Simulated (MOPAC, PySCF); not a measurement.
H3FSi3, SMILES `F[Si]1[SiH2][SiH]=1`, neutral singlet in the gas phase. 

Z-matrix (Å, degrees):
```
Si
H 1 1.4929
H 1 1.4929 2 105.91
Si 1 2.2619 2 122.96 3 149.41
F 4 1.5961 1 145.46 2 -72.22
Si 4 2.0980 5 150.02 1 179.76
H 6 1.4900 4 154.17 5 0.46
```
Charge 0, spin multiplicity 1.

All levels are single points at this geometry (r2SCAN-D4/def2-TZVP); Pople sets use spherical d functions. Orbital energies aren't observables, and empty levels follow the basis.

```
level                          HOMO (eV)  LUMO (eV)  gap (eV)  dipole (D)  vertical IE, Delta-SCF (eV)
-----------------------------  ---------  ---------  --------  ----------  ---------------------------
PBE-D3(BJ)/def2-TZVP in PySCF      -5.34      -2.54      2.80        1.01                         8.02
r2SCAN-D4/def2-TZVP in PySCF       -5.54      -2.29      3.24        1.04                         8.04
B3LYP/6-31G* in PySCF              -5.87      -1.75      4.12        0.85                         7.98
SVWN5/6-31G* in PySCF              -5.34      -2.62      2.71        0.84                         8.14
HF/STO-3G in PySCF                 -3.24       7.30     10.54        0.44                            –
PM7 in MOPAC                       -9.38      -2.31      7.07        4.17                            –
```
